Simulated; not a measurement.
Results of a calculation; reference values are marked as such.
Hs+, configuration [Rn] 5f10 6d7 7s2 7p2 (not the ground configuration).

Code: a radial shooting solver on a logarithmic mesh with Libxc functionals. Model: scalar-relativistic Kohn-Sham, r2SCAN, spin-polarised, spherical densities, finite nucleus; open shells are filled with parallel spins first (spin-orbit coupling, left out, can overturn this in heavy ions); meta-GGA in the generalised Kohn-Sham scheme; Fermi nuclear charge, rms radius 5.97 fm (estimated from 0.836 A^(1/3) + 0.57 fm).

Energy parts (eV):
| part | energy |
|---|---|
| total | -1157088.40 |
| kinetic | 1486377.61 |
| electron-nucleus | -3038487.63 |
| Hartree | 412254.72 |
| exchange-correlation | -17233.09 |

Orbitals (lengths in bohr, moments of r in powers of bohr):
\begin{tabular}{lrrr}
orbital & occ. & eigenvalue (eV) & <r> \\ \hline
1s up & 1 & -174352.0 & 0.01051 \\
1s down & 1 & -174352.0 & 0.01051 \\
2s up & 1 & -34948.77 & 0.04407 \\
2s down & 1 & -34948.54 & 0.04407 \\
2p up & 3 & -26936.22 & 0.04359 \\
2p down & 3 & -26935.99 & 0.04359 \\
3s up & 1 & -9326.147 & 0.1146 \\
3s down & 1 & -9324.667 & 0.1146 \\
3p up & 3 & -7170.989 & 0.1231 \\
3p down & 3 & -7169.327 & 0.1231 \\
3d up & 5 & -5754.292 & 0.1133 \\
3d down & 5 & -5752.899 & 0.1133 \\
4s up & 1 & -2651.478 & 0.2447 \\
4s down & 1 & -2650.676 & 0.2448 \\
4p up & 3 & -1951.039 & 0.2715 \\
4p down & 3 & -1950.601 & 0.2716 \\
4d up & 5 & -1408.979 & 0.2805 \\
4d down & 5 & -1408.346 & 0.2805 \\
4f up & 7 & -891.7552 & 0.2677 \\
4f down & 7 & -890.4171 & 0.2677 \\
5s up & 1 & -698.4222 & 0.4880 \\
5s down & 1 & -694.3949 & 0.4871 \\
5p up & 3 & -468.6035 & 0.5575 \\
5p down & 3 & -463.5338 & 0.5568 \\
5d up & 5 & -272.5651 & 0.6280 \\
5d down & 5 & -267.1535 & 0.6278 \\
5f up & 7 & -89.4038 & 0.7544 \\
5f down & 3 & -84.1413 & 0.7567 \\
6s up & 1 & -143.6906 & 0.9908 \\
6s down & 1 & -139.4492 & 0.9931 \\
6p up & 3 & -79.2628 & 1.211 \\
6p down & 3 & -75.4841 & 1.214 \\
6d up & 5 & -27.0180 & 1.640 \\
6d down & 2 & -23.6475 & 1.653 \\
7s up & 1 & -23.0688 & 2.318 \\
7s down & 1 & -19.9947 & 2.330 \\
7p up & 2 & -10.9949 & 3.158 \\
7p down & 0 & -8.2162 & 3.224 \\
\end{tabular}

The highest occupied level is 7p up at -10.995 eV. Spin moment in Bohr magnetons: 9.

Cost: the calculation behind this took 0.35 s of wall time on one thread (processor not recorded).
